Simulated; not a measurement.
Computed order of ionisation of actinium. At each step one electron was removed from each of the four highest sub-shells of the ion before, moves of one valence electron (up to charge 6) and the configuration listed by NIST were tried, and the lowest configuration was kept. All-electron calculation, Dirac Kohn-Sham, BLYP, spin-unpolarised, spherical densities, finite nucleus; Fermi nuclear charge, rms radius of each element as measured or else 0.836 A^(1/3) + 0.57 fm. Program: a radial shooting solver on a logarithmic mesh with Libxc functionals. Sub-shells are occupied by j as written (lower j first in brackets).

species    lowest configuration found  NIST configuration  margin to the next tried (eV)  IE (eV)  NIST IE (eV)       kind
Ac        [Rn] 6d(3/2: 1, 5/2: 0) 7s2                same                          1.167    5.162         5.380       exp.
Ac+                          [Rn] 7s2                same                          0.933   11.858         11.75  semi-emp.
Ac2+                         [Rn] 7s1                same                          0.290   17.594         17.44  semi-emp.
Ac3+                             [Rn]                same                         19.296   44.569            45  semi-emp.
Ac4+          [Hg] 6p(1/2: 2, 3/2: 3)                same                          7.555   55.784            55     theory
Ac5+          [Hg] 6p(1/2: 2, 3/2: 2)                same                          8.038   67.432            67     theory
Ac6+          [Hg] 6p(1/2: 2, 3/2: 1)                same                          8.537   79.470            79     theory
Ac7+          [Hg] 6p(1/2: 2, 3/2: 0)                same                          9.048   101.43            99     theory
Ac8+          [Hg] 6p(1/2: 1, 3/2: 0)                same                         17.672   115.29           114     theory
Ac9+                             [Hg]                same                         18.170   148.13           144     theory
Ac10+              [Xe] 4f14 5d10 6s1                same                         48.845   163.69           161     theory
Ac11+                  [Xe] 4f14 5d10                same                         51.269   233.33           233     theory
Ac12+    [Xe] 4f14 5d(3/2: 4, 5/2: 5)                same                          6.888   256.90           255     theory
Ac13+    [Xe] 4f14 5d(3/2: 4, 5/2: 4)                same                          7.128   280.98           279     theory

Reference values: NIST Atomic Spectra Database (exp. = measured, semi-emp. = semi-empirical, theory = theoretical value adopted there). Spin polarisation and multiplet splitting are left out, so open shells lie too high by an amount that depends on their filling. Tried without a valid solution: [Rn] 5f(5/2: 1, 7/2: 0) 6d(3/2: 1, 5/2: 0) 7s1; [Rn] 5f(5/2: 1, 7/2: 0) 7s2.

Beside tabulated values, note that spin-unpolarised runs miss the spin-polarisation part of the exchange energy of open shells.

Cost: 15 timed runs behind this needed 0.15 to 3.9 s of wall time each (median 0.19 s), on one thread (processor not recorded).
